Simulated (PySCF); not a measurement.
²⁹Si chemical shifts

PySCF calculation with PBE0/pcSseg-1 with gauge-including orbitals and geometry: GFN2-xTB; one computed conformer, gas phase, one averaged value for each set of equivalent atoms, relativity neglected.

Shieldings were converted by a linear fit to measured shifts: ²⁹Si: δ = 279.94 − 0.822σ (rms 8.9 ppm, 72 shifts, 25.8 ppm with the 6 outliers that the fit left out vs TMS, solution or neat liquid). A few per cent of atoms miss by over 2 rms, more outside the fitted compound classes.

(1) Give the ²⁹Si shifts of `Cc1nnc([Si](C)(C)C)[nH]1`, `C=C[SiH2]O[SiH2][SiH](C)C`, `CC(C)O[SiH2][SiH2]N`, `Cc1n[nH]nc1[Si](C)(C)C`, `CS[Si@@H](C)O[SiH3]`, `CS[SiH2]OC(C)(C)C(=O)O`.

(2) Order these by ²⁹Si shift, lowest first.
A. CO[C@@H](C)[SiH](Cl)Cl
B. Cc1nnn([SiH](C)C)c1C
C. CS(=O)(=O)CO[SiH]1CCC1
D. Cc1nnc([SiH3])n1C(C)C
E. C#C[C@@H]1C[C@H]1O[Si](C)(O)O

Answers

(1) 
```
                                                  compound                        environment  δ (ppm)
                                  Cc1nnc([Si](C)(C)C)[nH]1              silicon bonded to 4 C    -18.0
[CH2:1]=[CH:2][SiH2:3][O:4][SiH2:5][SiH:6]([CH3:7])[CH3:8]  Si5: silicon bonded to O, Si, 2 H    -28.8
[CH2:1]=[CH:2][SiH2:3][O:4][SiH2:5][SiH:6]([CH3:7])[CH3:8]   Si3: silicon bonded to C, O, 2 H    -33.2
[CH2:1]=[CH:2][SiH2:3][O:4][SiH2:5][SiH:6]([CH3:7])[CH3:8]  Si6: silicon bonded to 2 C, Si, H    -48.2
        [CH3:1][CH:2]([CH3:3])[O:4][SiH2:5][SiH2:6][NH2:7]  Si5: silicon bonded to O, Si, 2 H    -38.1
        [CH3:1][CH:2]([CH3:3])[O:4][SiH2:5][SiH2:6][NH2:7]  Si6: silicon bonded to N, Si, 2 H    -52.7
                                    Cc1n[nH]nc1[Si](C)(C)C              silicon bonded to 4 C    -15.6
               [CH3:1][S:2][Si@@H:3]([CH3:4])[O:5][SiH3:6]  Si3: silicon bonded to C, O, S, H     -7.6
               [CH3:1][S:2][Si@@H:3]([CH3:4])[O:5][SiH3:6]      Si6: silicon bonded to O, 3 H    -43.1
                                    CS[SiH2]OC(C)(C)C(=O)O        silicon bonded to O, S, 2 H    -34.1
```

(2) D (-79.8 ppm, silicon bonded to C, 3 H), E (-41.1 ppm, silicon bonded to C, 3 O), C (-22.4 ppm, silicon bonded to 2 C, O, H, in a 4-membered ring), B (-14.3 ppm, silicon bonded to 2 C, N, H), A (0.0 ppm, silicon bonded to C, 2 Cl, H).

Cost: 11 timed runs behind this (PBE0/pcSseg-1 NMR shielding; inputs of 15 to 23 atoms) took 28 s to 1.7 min of wall time each (median 82 s), on one thread of various AMD EPYC, Arm Neoverse and Intel Xeon processors (where recorded). Some hosts were shared with other jobs, which can slow a run.
